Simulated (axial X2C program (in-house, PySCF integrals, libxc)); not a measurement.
## Which molecule has these constants?

Computed with an axial X2C code built on PySCF integrals, spin-free (one-electron X2C) or two-component (2c: spin–orbit coupling with atomic mean-field Coulomb and Gaunt terms, which also bring small scalar terms), in Dyall basis sets with cores contracted in-house; open shells are unrestricted.

A two-component CCSD(T) calculation in a Dyall 3-zeta basis gave Re = 2.646 Å, ωe = 209.3 cm⁻¹, De = 1.37 eV, Ω = 0.

Which molecule is it?
A. AtBr
B. AtCl
C. AtF

A. The others have AtCl 2.500 Å and 311.9 cm⁻¹ (Ω = 0); AtF 2.052 Å and 517.9 cm⁻¹ (Ω = 0).

Frozen shells (counts by l): AtBr At 5s4p3d1f, Br 3s2p1d, 14 electrons correlated; AtCl At 5s4p3d1f, Cl 2s1p, 14 electrons correlated; AtF At 5s4p2d1f, F 1s, 24 electrons correlated. Coupled cluster in natural virtuals with an MP2 remainder. Where the outer core of a metal is frozen, bonds come out longer and ionisation energies lower.

Each entry is the lowest single determinant of a limited PBE0 search at one distance. De goes to single-determinant-based atoms at the same level (for ions the charge split of lowest energy) and is withheld (n/a) where an atom does not fit its ground term or J level. Main or longest-lived isotopes.

Run times: 3 timed runs behind this (inputs of 2 atoms) took 48 s to 9.8 min of wall time each, on 1 to 2 threads of various Arm Neoverse and Intel Xeon processors. The hosts were shared, so the times are rough.
